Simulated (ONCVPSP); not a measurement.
rhenium: ONCV pseudisation with PBEsol, fully relativistic reference atom.

- Element: Re
- Generator: ONCVPSP 4.0.1
- Type: optimised norm-conserving Vanderbilt (ONCV)
- Functional: PBEsol
- Relativity: fully relativistic
- Frozen core: [Xe] 4f14
- Valence charge: 7
- Reference configuration: 5d5 6s1 (charge +1)
- Partial waves: 6s: rc 2.55 bohr, ncon 4, nbas 7, qcut 3.1 1/bohr, 2 projectors, debl 0.5 Ha; p scattering state at 0.16 Ha: rc 2.30 bohr, ncon 4, nbas 7, qcut 3.7 1/bohr, 2 projectors, debl 0.9 Ha; 5d: rc 1.65 bohr, ncon 4, nbas 7, qcut 6.2 1/bohr, 3 projectors, debl 1.7 Ha
- Local potential: polynomial inside 1.25 bohr (lpopt 5, dvloc0 4 Ha)
- Core correction: Teter function, fcfact 3, rcfact 1.05

Open shells are filled in proportion to 2j + 1.

All-electron outer shells of the reference configuration (PBEsol, scalar-relativistic, ld1.x):

```
shell  level (eV)  outermost node (bohr)  outermost maximum (bohr)
   4f      -50.12                      –                      0.41
   5d      -12.99                   0.62                      1.41
   6s      -12.73                   1.24                      2.48
```

Question: Does this generation succeed?

Answer: No. ONCVPSP 4.0.1 stopped with "ERROR pspot: first pseudo wave function has node, program will stop": the optimised pseudo-wave of the first projector has a node, so the radial equation cannot be inverted for a potential. It happened in the s channel.

Cost: the ONCVPSP run behind this lasted 0.31 s of wall time on one thread (processor not recorded).
